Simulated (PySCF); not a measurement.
# Finite-field polarisability of O⁺ (oxygen, charge +1)

[He] 2s2 2p3, high-spin 4S determinant. Calculation: PySCF 2.14, in dyall-av2z; no relativity, point nucleus. Frozen: 1s2. Energy changes in a uniform field (μhartree):

```csv
axis,F (au),HF,MP2,CCSD,CCSD(T)
x,0.0088,-100.817,-97.243,-96.796,-96.940
x,0.0176,-403.281,-389.006,-387.217,-387.797
```

Q: Derive α along x at CCSD(T) from the two fields.

A: With ΔE = −αF²/2 − γF⁴/24, α = −(16 ΔE(F) − ΔE(2F))/(6F²) = 2.504 bohr³.

Q: And the mean polarisability at each level?

A: HF 2.604, MP2 2.511, CCSD 2.500, CCSD(T) 2.504 bohr³.

A double-zeta set is small for polarisabilities.
